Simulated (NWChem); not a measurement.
|  | SMILES | formula | geometry optimised at |
|---|---|---|---|
| A | [O]=[Cr](=[O])([Cl])[Cl] | CrO2Cl2 | PBE0/def2-SVP |
| B | NC[SiH2]C | C2H9NSi | PBE0/def2-SVP |
| C | [NH2][Al]([NH2])[Cl] | AlN2H4Cl | PBE0/def2-SVP |
| D | [F][Ba][F] | BaF2 | PBE-D3(BJ)/def2-SVP |

### Question
Rank by dipole moment, lowest first, as NWChem gives it at LRC-wPBEh/def2-SVP; def2 core potentials past Kr. Flexible species stand in one conformer each, which need not be the lowest.

### Answer
A (0.39 D), B (1.77 D), C (2.73 D), D (7.56 D)
